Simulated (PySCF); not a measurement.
Work out the structure from these simulated measurements.

Formula: C6H12OSi2.

| Item | Value |
| --- | --- |
| NMR, other nuclei | isotropic shieldings of nuclei other than C and H, by class: 296 (1 O), 385 (1 Si), 430 (1 Si) ppm [GIAO PBE0/pcSseg-1] |
| Dipole | 1.29 D [PBE0/pcSseg-1] |
| 1H NMR | chemical shifts (computed TMS as zero) by class: 5.47 (1 H), 3.87 (1 H), 3.63 (1 H), 3.46 (1 H), 2.16 (1 H), 0.92 (1 H), 0.62 (1 H), 0.47 (1 H), 0.46 (1 H), 0.26 (3 H) ppm [GIAO PBE0/pcSseg-1] |
| 13C NMR | chemical shifts (computed TMS as zero) by class: 105.7 (1 C), 90.5 (1 C), 51.1 (1 C), 9.4 (1 C), 8.2 (1 C), -11.4 (1 C) ppm [GIAO PBE0/pcSseg-1] |
| Rotational structure | rotational constants A, B, C: 1.432, 0.750, 0.615 GHz [GFN2-xTB] |

The electronic properties come from PySCF, for the isolated species, density fitting. Levels stand in brackets. The structure is a single GFN2-xTB conformer in the gas phase; no vibrational or solvent corrections. NMR values are class means; diastereotopic atoms form classes of their own.

Task: Propose a structure and show how it fits.

Result: Numbering: `[CH:1]#[C:2][Si@@H:3]([O:4][CH:5]1[CH2:6][CH2:7]1)[SiH2:8][CH3:9]`. Its formula, C6H12OSi2, gives 3 degrees of unsaturation: 1 ring and 2 π bonds in the structure found. 6 carbons fall into 6 classes; from least to most shielded: terminal alkyne carbon [C1] (105.7 ppm), alkyne carbon [C2] (90.5 ppm), ring sp3 carbon bound to oxygen [C5] (51.1 ppm), three-membered-ring carbon [C6] (9.4 ppm), three-membered-ring carbon [C7] (8.2 ppm), Si-methyl carbon [C9] (-11.4 ppm). Hydrogen classes from least to most shielded: 1 H on an oxygen-bound silicon, Si3 (5.47 ppm), 1 H on an SiH2 silicon, Si8 (3.87 ppm), 1 H on an SiH2 silicon, Si8 (3.63 ppm), 1 H on an sp3 carbon bound to oxygen, C5 (3.46 ppm), 1 H on a terminal alkyne carbon, C1 (2.16 ppm), 1 H on a three-membered-ring carbon, C6 (0.92 ppm), 1 H on a three-membered-ring carbon, C7 (0.62 ppm), 1 H on a three-membered-ring carbon, C7 (0.47 ppm), 1 H on a three-membered-ring carbon, C6 (0.46 ppm), 3 H on an Si-methyl carbon, C9 (0.26 ppm). The other shieldings belong to: 296 ppm, silyl ether oxygen [O4]; 385 ppm, oxygen-bound silicon [Si3]; 430 ppm, SiH2 silicon [Si8]. The optimised geometry has point group C1 and is an asymmetric top. Structure: `C#C[Si@@H](OC1CC1)[SiH2]C`. Computed isomers that give other values at the same levels: `CC1=C2[SiH2]O[SiH2][C@H]2CC1` (13C chemical shifts (computed TMS as zero) by class: 161.9 (1 C), 143.8 (1 C), 48.0 (1 C), 44.5 (1 C), 32.0 (1 C), 22.0 (1 C) ppm); `CC#C/C=C\C[SiH2]O[SiH3]` (13C chemical shifts (computed TMS as zero) by class: 142.0 (1 C), 116.4 (1 C), 103.4 (1 C), 83.1 (1 C), 25.4 (1 C), 6.1 (1 C) ppm); `C#C[Si@]1(C)C[C@H](O[SiH3])C1` (13C chemical shifts (computed TMS as zero) by class: 104.1 (1 C), 91.3 (1 C), 68.6 (1 C), 31.0 (2 C), -0.2 (1 C) ppm). The assignments are read from this structure; whether some other isomer fits the data as well wasn't checked. The mirror image fits equally.

Conformer computed: `[CH:1]#[C:2][Si@@H:3]([O:4][CH:5]1[CH2:6][CH2:7]1)[SiH2:8][CH3:9]`: C2–Si3–O4–C5 -53°, Si3–O4–C5–C6 83°, C2–Si3–Si8–C9 -45°.

Timing: 4 timed runs behind this (PBE0/pcSseg-1 NMR shielding; inputs of 21 atoms) needed 78 s to 3.4 min of wall time each, on one thread of Arm Neoverse V1 or Intel Xeon at 2.5 GHz. The hosts were shared, so the times are rough.
